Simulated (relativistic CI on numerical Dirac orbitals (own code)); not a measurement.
# Magnetism of Md2+, 5f13, in a crystal field

Calculated by Dirac-Coulomb-Breit CI, separate exchange-only KLI orbitals for each configuration, QED by a radiative potential, valence Slater integrals scaled by 0.75, one configuration in a parametric crystal field (own radial code).

Field parameters in Wybourne normalisation; cubic f-shell fields have B⁴₄ = √(5/14) B⁴₀ and B⁶₄ = −√(7/2) B⁶₀. The field is a parameter set, without covalency.

S is read from ⟨S²⟩ = S(S + 1).

Powder χT (cm³ K mol⁻¹) by Van Vleck's formula, with temperature-independent terms:

```csv
Field,2 K,5 K,10 K,20 K,50 K,100 K,200 K,300 K
"C2v, B20 = -370, B22 = -250, B40 = 880, B42 = -460, B44 = -540, B60 = -980, B62 = 270, B64 = -490, B66 = -840 cm⁻¹",1.42,1.43,1.45,1.49,1.62,1.84,2.17,2.34
"D3d, B20 = 2110, B40 = -2330, B43 = -2710, B60 = 960, B63 = 1140, B66 = -220 cm⁻¹",0.892,0.909,0.937,0.993,1.16,1.44,1.89,2.13
"D3h, B20 = 1360, B40 = 290, B60 = -90, B66 = 580 cm⁻¹",1.37,1.4,1.46,1.57,1.87,2.18,2.39,2.46
"D4h, B20 = -1600, B40 = 3700, B44 = 1970, B60 = 1170, B64 = -610 cm⁻¹",1.52,1.52,1.53,1.54,1.59,1.66,1.8,1.93
"Oh, B40 = 3300, B60 = 1150 cm⁻¹",0.673,0.681,0.695,0.723,0.807,0.947,1.23,1.5
"Oh, B40 = -3440, B60 = 1260 cm⁻¹",1.15,1.15,1.16,1.18,1.22,1.29,1.44,1.58
```

**Question.** For Oh, B40 = -3440, B60 = 1260 cm⁻¹: what effective moment follows at 300 K?

**Answer.** μ_eff = √(8χT) = 3.56 μB. The LS value g√(J(J + 1)) of the free ion's 2F°_7/2 level is 4.54 μB.
